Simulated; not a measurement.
Reactions of `[CH3][GeH2][I]`.

Computed with an electronic-structure code on PBE0-D4/def2-TZVP structures; ΔE is electronic, products minus reactants. CCSD(T)/CBS is the MP2 limit (def2-TZVPP, def2-QZVPP) plus CCSD(T) − MP2 in def2-TZVPP, frozen cores. This one scheme is used for every species. DFT in def2-TZVPP. No spin–orbit coupling; open shells (•) take unrestricted orbitals. Elements past krypton have def2 core potentials. For Ge, I, Se outer-core shells are correlated without core-valence functions, which leaves a few kJ/mol of doubt a bond. Scalar relativity is left out up to krypton. One conformer a species, not always the lowest.

| reaction | r2SCAN-D4 (kJ/mol) | CCSD(T)/CBS(def2) (kJ/mol) |
| --- | --- | --- |
| `[CH3][GeH2][I]` → `[CH3][GeH]` + HI | 268 | 257 |
| `[CH3][GeH2][I]` + `C#CCC` → `C#CCCC` + `[GeH3][I]` | 38 | 40 |
| `[CH3][GeH2][I]` + CH₃OH → `C[O][GeH2][I]` + CH₄ | -38 | -32 |
| `[CH3][GeH2][I]` + `O=CO` → `[CH3][GeH2][O]C=O` + HI | 48 | 48 |
| `[CH3][GeH2][I]` + H₂ → `[GeH3][I]` + CH₄ | -31 | -27 |
| `[CH3][GeH2][I]` → `[CH3]`• + `[GeH2][I]`• | 319 | 356 |
| `[CH3][GeH2][I]` + H₂O → `[OH][GeH2][I]` + CH₄ | -46 | -34 |
| `[CH3][GeH2][I]` + `C[SeH]` → `[CH3][GeH2][Se]C` + HI | 30 | 30 |
| `[CH3][GeH2][I]` + `OC=S` → `[CH3][GeH2][O]C=S` + HI | 53 | 53 |
| `[CH3][GeH2][I]` + H–F → `[F][GeH2][I]` + CH₄ | -75 | -58 |

Largest T1 diagnostic: 0.018, for `OC=S`.

Wall times of runs on species here (2 to 13 atoms): PBE0-D4/def2-TZVPP single point (22 runs), 0.05 to 9 s each; PBE0-D4/def2-TZVP vibrational analysis (21 runs), 0.15 s to 7.1 min each. They ran on 2 to 4 threads of various AMD EPYC, Arm Neoverse and Intel Xeon processors (where recorded). Some hosts were shared, so the times are rough. The program was a development build.
